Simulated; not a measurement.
`[NH2][SnH]([OH])[F]` + `CCl` → `[OH][SnH]([F])[CH2]Cl` + NH₃  (formal exchange of groups at the Sn–N bond)

Program: an electronic-structure code. Geometries: PBE0-D4/def2-TZVP. ΔE: electronic, gas phase. CBS: MP2 limit from def2 TZ/QZ plus the TZ coupled-cluster correction, frozen cores. This one scheme is used for every species. Functionals use def2-TZVPP. B3LYP here is the variant with VWN-RPA as its local correlation; programs differ in this. Elements past krypton have def2 core potentials. For Sn outer-core shells are correlated without core-valence functions, which leaves a few kJ/mol of doubt a bond. One conformer a species, not always the lowest.

(1) Is it downhill or uphill in electronic energy at CCSD(T)/CBS, and by how much? (Best estimate.)

(2) What do these levels give: r2SCAN-D4, ωB97X-V, B2PLYP, BLYP, r2SCAN, PBE0, B3LYP, CAM-B3LYP, CCSD(T)/def2-SVP, CCSD/def2-TZVPP, HF/def2-QZVPP, CCSD/CBS(def2)? (Best estimate.)

Largest T1 diagnostic among the species: 0.014.

## Answers

(1) The program gave: Uphill: ΔE = +0.28 eV.

(2) The calculation gave: r2SCAN-D4 0.29, ωB97X-V 0.32, B2PLYP 0.34, BLYP 0.34, r2SCAN 0.30, PBE0 0.30, B3LYP 0.35, CAM-B3LYP 0.37, CCSD(T)/def2-SVP 0.30, CCSD/def2-TZVPP 0.32, HF/def2-QZVPP 0.48, CCSD/CBS(def2) 0.30 eV.

From BLYP to BHLYP (50 % exact exchange), in def2-TZVPP and without D4, ΔE moves by +0.05 eV. In def2-TZVPP, CCSD(T) changes the Hartree–Fock value by −0.18 eV (the triples alone add −0.02 eV) and MP2 changes it by −0.18 eV.

Wall-clock times of runs on species here (4 to 9 atoms): PBE0-D4/def2-TZVPP single point (4 runs), 0.46 to 3.4 s each; CCSD(T)/def2-TZVPP single point (4 runs), 1.6 s to 4.4 min each. They ran on 2 to 4 threads of various AMD EPYC and Arm Neoverse processors (where recorded). Some hosts were shared with other jobs. The program was a development build.
